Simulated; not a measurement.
A set of 12 reactions (group exchange), with CCSD(T)/CBS values in kJ/mol:

```json
{"reaction": "`BOB` + `C[SiH2]B[SiH3]` → `B[SiH2]B[SiH2]C` + `BO`", "ΔE": "121.1"}
{"reaction": "`C[SiH2]C1CC1` + `[CH3][AlH][N]=C=O` → `[CH3][Al]([CH3])[N]=C=O` + `[SiH3]C1CC1`", "ΔE": "-4.6"}
{"reaction": "`N#C[SiH2]Cl` + `NCF` → `NC(F)[SiH2]Cl` + `C#N`", "ΔE": "55.6"}
{"reaction": "`N#CCC1CO1` + `[SiH3]N[SiH3]` → `N#C[SiH2]N[SiH3]` + `CC1CO1`", "ΔE": "-64.8"}
{"reaction": "`C=[N][GaH2]` + `C=C=N` → `N=C=[CH][GaH2]` + `C=N`", "ΔE": "-12.3"}
{"reaction": "`C=C(F)[SiH](O)F` + `C[Te]C(F)(F)F` → `C[Te][SiH](O)F` + `C=C(F)C(F)(F)F`", "ΔE": "-74.9"}
{"reaction": "`OC[CH2][SnH3]` + `CC(C)O[SiH3]` → `[SiH3][O][SnH3]` + `CC(C)CCO`", "ΔE": "-89.0"}
{"reaction": "`O[SiH](O)O` + CH₄ → `C[SiH](O)O` + H₂O", "ΔE": "115.8"}
{"reaction": "`[SiH3]B1NC1[SeH]` + `C#CC` → `C#CC[SeH]` + `[SiH3]B1CN1`", "ΔE": "25.0"}
{"reaction": "`[CH3][AlH][SiH2]S` + `C/N=C/S` → `[CH3][AlH][SH]` + `C/N=C\\[SiH2]S`", "ΔE": "-131.4"}
{"reaction": "`N=C(F)O[SiH3]` + `[OH][AlH][OH]` → `[OH][Al]([OH])[SiH3]` + `N=C(O)F`", "ΔE": "56.6"}
{"reaction": "`F/C=C/[SiH3]` + `[OH][AlH2]` → `[OH][AlH]/[CH]=C/F` + SiH₄", "ΔE": "-20.8"}
```

Calculated with an electronic-structure code (gas phase, PBE0-D4/def2-TZVP geometries, no zero-point term in ΔE). CCSD(T)/CBS adds triple-zeta CCSD(T) − MP2 to the extrapolated MP2 energy (def2 sets, frozen cores). This one scheme is used for every species. Double bonds are as drawn, so ΔE can hold a change between cis and trans. DFT in def2-TZVPP. B3LYP here is the variant with VWN-RPA as its local correlation; programs differ in this. def2 core potentials past Kr. For Ga, Se, Sn, Te outer-core shells are correlated without core-valence functions, which leaves a few kJ/mol of doubt a bond. Scalar relativity is left out up to krypton. One conformer a species, not always the lowest.

(1) Give the mean, mean absolute and largest difference (level minus CCSD(T)/CBS, kJ/mol) for: r2SCAN-D4, B3LYP-D4, ωB97X-V, B2PLYP, r2SCAN, PBE0, HF/def2-TZVPP, CCSD/def2-TZVPP, CCSD(T)/def2-TZVPP, MP2/def2-QZVPP, SCS-MP2/def2-QZVPP, HF/CBS(def2), MP2/CBS(def2), CCSD/CBS(def2). (An estimate is asked.)

The largest T1 diagnostic in the set is 0.017, for `C=[N][GaH2]` (customary mark 0.02).

CCSD(T)/CBS is a level of theory with its own doubt, and the functionals carry their triple-zeta basis error, so these figures describe this set and don't rank the functionals.

## Answers

(1) Computed: 
```json
{"level": "r2SCAN-D4", "mean": "0.3", "mean absolute": "4.0", "largest": "-8.0"}
{"level": "B3LYP-D4", "mean": "2.5", "mean absolute": "3.4", "largest": "6.7"}
{"level": "ωB97X-V", "mean": "1.5", "mean absolute": "2.5", "largest": "6.1"}
{"level": "B2PLYP", "mean": "2.7", "mean absolute": "3.5", "largest": "7.4"}
{"level": "r2SCAN", "mean": "0.6", "mean absolute": "4.0", "largest": "-8.3"}
{"level": "PBE0", "mean": "-0.1", "mean absolute": "6.3", "largest": "-21.0"}
{"level": "HF/def2-TZVPP", "mean": "5.7", "mean absolute": "9.2", "largest": "29.0"}
{"level": "CCSD/def2-TZVPP", "mean": "1.0", "mean absolute": "2.2", "largest": "4.3"}
{"level": "CCSD(T)/def2-TZVPP", "mean": "0.4", "mean absolute": "1.4", "largest": "2.6"}
{"level": "MP2/def2-QZVPP", "mean": "0.5", "mean absolute": "3.3", "largest": "9.0"}
{"level": "SCS-MP2/def2-QZVPP", "mean": "2.1", "mean absolute": "3.7", "largest": "11.6"}
{"level": "HF/CBS(def2)", "mean": "6.2", "mean absolute": "9.9", "largest": "30.5"}
{"level": "MP2/CBS(def2)", "mean": "0.2", "mean absolute": "3.3", "largest": "8.7"}
{"level": "CCSD/CBS(def2)", "mean": "0.6", "mean absolute": "1.3", "largest": "3.6"}
```

Wall-clock times of runs on species here (3 to 18 atoms): PBE0-D4/def2-TZVPP single point (48 runs), 0.2 to 7.5 s each on 2 to 4 threads, plus one NVIDIA H100 GPU for one of the runs; B3LYP-D4/def2-TZVPP single point (48 runs), 0.25 to 9.5 s each on 2 to 4 threads, plus one NVIDIA H100 GPU for one of the runs; wB97X-V/def2-TZVPP single point (48 runs), 0.5 to 20 s each on 2 to 4 threads, plus one NVIDIA H100 GPU for one of the runs; CCSD(T)/def2-QZVPP single point (12 runs), 1.4 to 71 s each on 2 to 4 threads, plus one NVIDIA H100 GPU for 2 of the runs; MP2/def2-QZVPP single point (35 runs), 6 to 57 s each on 2 to 4 threads, plus one NVIDIA H100 GPU for one of the runs; PBE0-D4/def2-TZVP vibrational analysis (39 runs), 0.8 s to 4.1 min each on 2 to 4 threads. They ran on various AMD EPYC, Arm Neoverse and Intel Xeon processors (where recorded). Some hosts and some GPUs were shared, so the times are rough. The program was a development build.
